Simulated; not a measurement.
Pa38+, 53 electrons, occupied as [Kr] 4d10 4f7 (the NIST ground configuration).

Calculated with a radial shooting solver on a logarithmic mesh with Libxc functionals: scalar-relativistic Kohn-Sham, r2SCAN, spin-polarised, spherical densities, finite nucleus; open shells are filled with parallel spins first (spin-orbit coupling, left out, can overturn this in heavy ions); meta-GGA in the generalised Kohn-Sham scheme; Fermi nuclear charge, rms radius 5.6995 fm.

Energy parts (eV):
| part | energy |
|---|---|
| total | -718056.58 |
| kinetic | 843139.94 |
| electron-nucleus | -1736792.73 |
| Hartree | 186646.47 |
| exchange-correlation | -11050.25 |

Orbitals (lengths in bohr, moments of r in powers of bohr; r(max) is where P^2 peaks; r(90%) holds 90 % of the orbital's charge):
| orbital | occ. | eigenvalue (eV) | <r^2> | r(max) | r(90%) | <r^4> |
|---|---|---|---|---|---|---|
| 1s down | 1 | -114463.0 | 0.0002701 | 0.008288 | 0.0257 | 2.079e-07 |
| 1s up | 1 | -114462.9 | 0.0002701 | 0.008288 | 0.0257 | 2.079e-07 |
| 2s up | 1 | -22517.47 | 0.004039 | 0.04911 | 0.0910 | 0.00002859 |
| 2s down | 1 | -22517.26 | 0.004038 | 0.04911 | 0.0910 | 0.00002858 |
| 2p up | 3 | -19023.27 | 0.003590 | 0.04183 | 0.0885 | 0.00002574 |
| 2p down | 3 | -19022.99 | 0.003590 | 0.04183 | 0.0885 | 0.00002572 |
| 3s up | 1 | -6737.634 | 0.02569 | 0.1387 | 0.220 | 0.0009938 |
| 3s down | 1 | -6723.526 | 0.02562 | 0.1386 | 0.220 | 0.0009882 |
| 3p up | 3 | -5759.206 | 0.02738 | 0.1411 | 0.230 | 0.001169 |
| 3p down | 3 | -5744.357 | 0.02728 | 0.1409 | 0.229 | 0.001162 |
| 3d up | 5 | -4896.414 | 0.02276 | 0.1154 | 0.216 | 0.0008970 |
| 3d down | 5 | -4885.056 | 0.02265 | 0.1152 | 0.215 | 0.0008886 |
| 4s up | 1 | -2674.106 | 0.1117 | 0.3040 | 0.448 | 0.01753 |
| 4s down | 1 | -2655.035 | 0.1122 | 0.3043 | 0.449 | 0.01771 |
| 4p up | 3 | -2336.979 | 0.1262 | 0.3217 | 0.479 | 0.02269 |
| 4p down | 3 | -2319.402 | 0.1269 | 0.3221 | 0.480 | 0.02294 |
| 4d up | 5 | -1999.928 | 0.1312 | 0.3208 | 0.495 | 0.02551 |
| 4d down | 5 | -1981.960 | 0.1322 | 0.3214 | 0.497 | 0.02588 |
| 4f up | 7 | -1661.777 | 0.1168 | 0.2712 | 0.481 | 0.02198 |
| 4f down | 0 | -1640.125 | 0.1181 | 0.2722 | 0.484 | 0.02255 |

The highest occupied level is 4f up at -1661.8 eV. Summed over all electrons, <r^2> = 3.590 bohr^2, which gives a Langevin (diamagnetic) susceptibility term of -2.84 x 10^-6 cm^3/mol.

Run time: the run behind this took 0.18 s of wall time on one thread (processor not recorded).
